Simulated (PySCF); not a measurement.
Here is a job for PySCF.
```python
from pyscf import gto, scf, dft

mol = gto.Mole()
mol.atom = '''
    O     1.148750    0.114393   -0.405062
    B     0.000000    0.000000   -0.000000
    O    -1.148750   -0.114393    0.405062
    H     2.047543    0.127247   -0.729182
    H    -2.047543   -0.127247    0.729182
'''
mol.basis = 'def2-sv(p)'
mol.charge = 1
mol.spin = 0
mol.verbose = 4
mol.build()

mf = dft.RKS(mol)
mf.xc = 'b3lyp'
mf.kernel()
```

**Question.** Estimate the HOMO-LUMO gap that B3LYP/def2-SV(P) in PySCF returns for this input.

**Answer.** 11.45 eV

**Question.** Predict the total energy from B3LYP/def2-SV(P).

**Answer.** -176.1301 Eh

**Question.** What is the computed nuclear repulsion energy (B3LYP/def2-SV(P))?

**Answer.** 62.3469 Eh

**Question.** What number of basis functions does B3LYP/def2-SV(P) give?

**Answer.** 46

**Question.** What is the computed HOMO energy (B3LYP/def2-SV(P))?

**Answer.** -17.37 eV

**Question.** Predict the Mulliken (on the basis functions themselves) charges in atom order from B3LYP/def2-SV(P).

**Answer.** O1 -0.07, B2 0.28, O3 -0.07, H4 0.43, H5 0.43
